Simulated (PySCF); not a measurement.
Computed vibrations of La(Cp)(CN)2

La(Cp)(CN)2 (singlet). PySCF 2.14.0, RKS PBE0, La lcecp-1-SVP with ECP46, C def2-SVP, H def2-SVP, N def2-SVP; non-relativistic Hamiltonian with scalar-relativistic core potentials where named; density fitting; no spin-orbit coupling. Central differences of gradients.

```xyz
15

La    0.0000    0.3554   -0.3851
C     0.0000    0.9635    2.3052
C    -1.1477    0.1528    2.1088
C    -0.7101   -1.1515    1.7794
C     0.7101   -1.1515    1.7794
C     1.1477    0.1528    2.1088
H     0.0000    2.0104    2.6162
H    -2.1879    0.4685    2.2015
H    -1.3563   -2.0059    1.5758
H     1.3563   -2.0059    1.5758
H     2.1879    0.4685    2.2015
C     2.1697   -0.5548   -1.2573
N     3.2211   -0.8058   -1.6984
C    -2.1697   -0.5548   -1.2573
N    -3.2211   -0.8058   -1.6984
```

Run from Python with OMP_NUM_THREADS=4. Where DIIS fails, smearing, a level shift and second-order steps follow.
It took 4.9 min on 4 threads of AMD EPYC 9R45 96-Core Processor (Zen 5), on a shared host.

(1) What are the harmonic wavenumbers and infrared intensities?

(2) Is this a minimum?

Answers

(1) Modes are labelled in Cs; negative numbers are unstable modes, those under 60 cm⁻¹ near the noise; a finer grid moves soft modes by up to 10 cm⁻¹.
```csv
cm⁻¹,km/mol,symmetry
16,0.8,a''
36,16.2,a'
47,0.8,a''
47,12.8,a'
118,4.0,a''
140,5.1,a'
166,3.8,a''
193,1.2,a'
246,1.4,a''
257,0.1,a'
290,32.3,a'
330,42.2,a'
343,108.7,a''
618,0.0,a''
621,0.4,a'
811,163.2,a'
823,0.3,a''
827,12.4,a'
846,0.2,a''
850,0.1,a'
919,0.7,a'
927,0.0,a''
1032,21.1,a'
1036,18.4,a''
1073,1.1,a''
1078,0.2,a'
1166,1.9,a'
1276,0.0,a''
1436,0.9,a'
1438,0.2,a''
1484,3.0,a'
1490,3.5,a''
2272,56.8,a''
2273,16.2,a'
3231,0.3,a'
3247,0.1,a''
3255,0.9,a'
3260,2.3,a''
3271,1.9,a'
```

(2) Yes, within the noise of the softest modes. Ideal gas at 298.15 K and 1 bar: S = 486.3 J/(mol K), Cp = 166.6 J/(mol K), H − H(0 K) = 33.8 kJ/mol (rigid rotor, harmonic modes, spin degeneracy alone; the modes under 60 cm⁻¹ make these uncertain).
